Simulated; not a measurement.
`C#C[SiH2]P` + NH₃ → `C#C[SiH2]N` + PH₃  (cleavage of the Si–P bond)

Gas-phase electronic energies from the program, PBE0-D4/def2-TZVP geometries. CCSD(T)/CBS is the MP2 limit (def2-TZVPP, def2-QZVPP) plus CCSD(T) − MP2 in def2-TZVPP, frozen cores. This one scheme is used for every species. DFT in def2-TZVPP. Each species was taken in one conformer, which may not be the lowest.

`C#C[SiH2]P`:

Cartesian coordinates in Å:
```
C -0.664 2.449 -0.146
C -0.420 1.288 -0.362
Si -0.036 -0.473 -0.636
P 1.270 -1.166 1.064
H -0.881 3.476 0.040
H 0.731 -0.613 -1.900
H -1.311 -1.223 -0.754
H 0.188 -1.202 1.984
H 1.123 -2.536 0.710
```

NH₃:

Z-matrix (Å, degrees):
```
N
H 1 1.013
H 1 1.013 2 107.1
H 1 1.013 2 107.1 3 -114.5
```

`C#C[SiH2]N`:

```xyz
9

C     1.879    0.724   -1.345
C     0.940    0.165   -0.831
Si   -0.490   -0.667   -0.034
N    -1.159    0.154    1.312
H     2.708    1.215   -1.800
H    -0.015   -1.994    0.423
H    -1.544   -0.795   -1.068
H    -1.677    1.005    1.167
H    -0.642    0.193    2.176
```

PH₃:

Cartesian coordinates in Å:
```
P 0.372 0.174 -0.410
H 0.693 0.164 0.973
H -0.180 -1.134 -0.370
H -0.885 0.795 -0.193
```

```tsv
level	ΔE (eV)
BLYP-D4	-0.29
BHLYP-D4	-0.37
CAM-B3LYP-D4	-0.39
r2SCANh	-0.28
CAM-B3LYP	-0.42
CCSD/def2-SVP	-0.37
MP2/def2-QZVPP	-0.31
SCS-MP2/def2-QZVPP	-0.36
```

Q: What does CCSD(T)/CBS give? (An estimate is asked.)

A: the program gave: -0.30 eV. The listed levels differ from it by 0.01, -0.07, -0.09, 0.02, -0.12, -0.07, -0.01, -0.06 eV.

Largest T1 diagnostic among the species: 0.014.

The D4 term adds +0.04 eV with B3LYP and +0.02 eV with PBE0; it sums over pairs of atoms, weighted by their polarisabilities, and B3LYP, whose exchange is more repulsive, gets the larger term. From PBE to PBE0 (25 % exact exchange), in def2-TZVPP and without D4, ΔE moves by −0.04 eV. At CCSD(T), def2-SVP lies −0.05 eV from the extrapolated value and def2-TZVPP −0.03 eV.

B3LYP here is the variant with VWN-RPA as its local correlation; programs differ in this.

CCSD(T)/CBS has its own doubt, a few kJ/mol and more with outer-core shells, so smaller differences from it don't rank the levels.

Wall-clock times of runs on species here (4 to 9 atoms): BLYP-D4/def2-TZVPP single point (4 runs), 0.46 to 3 s each; PBE0-D4/def2-TZVPP single point (4 runs), 0.46 to 4.2 s each; CAM-B3LYP-D4/def2-TZVPP single point (4 runs), 0.56 to 4.8 s each; CCSD(T)/def2-QZVPP single point (2 runs), 10 s each; MP2/def2-QZVPP single point (2 runs), 26 s each; PBE0-D4/def2-TZVP vibrational analysis (4 runs), 7.5 s to 2.8 min each. They ran on 2 threads of various AMD EPYC, Arm Neoverse and Intel Xeon processors (where recorded). Some hosts were shared, so the times are rough. The program was a development build.
